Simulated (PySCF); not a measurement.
The PySCF input:
```python
from pyscf import gto, scf, dft

mol = gto.M(
    atom='''
F    -1.06630000   -0.74440000   -0.06750000
C    -0.00230000    0.07460000    0.00820000
F     1.10940000   -0.67610000   -0.08880000
H    -0.01010000    0.72226000    1.28077000
H    -0.03250000    0.77310000   -0.83900000
''',
    basis='6-31g*',
    spin=2,
    verbose=4,
)

mf = dft.UKS(mol)
mf.xc = 'm062x'
mf.kernel()
```

**Question.** What does this run give for the nuclear repulsion energy, Mulliken (on the basis functions themselves) charges in atom order, number of basis functions, total energy, dipole moment?

**Answer.** 
```
Item                                                                                                         Value
------------------------------------------------------------------  ----------------------------------------------
nuclear repulsion energy                                                                                76.5559 Eh
Mulliken (on the basis functions themselves) charges in atom order  F1 -0.26, C2 0.43, F3 -0.26, H4 -0.10, H5 0.18
number of basis functions                                                                                       46
total energy                                                                                          -238.5839 Eh
dipole moment                                                                                               1.68 D
```

These values belong to a triplet (`spin=2`) of difluoromethane with one C–H bond (to H4) stretched by a factor of 1.3, not to the molecule's ground state, which is a closed-shell singlet. The triplet on which the SCF converged isn't shown to be the lowest one.
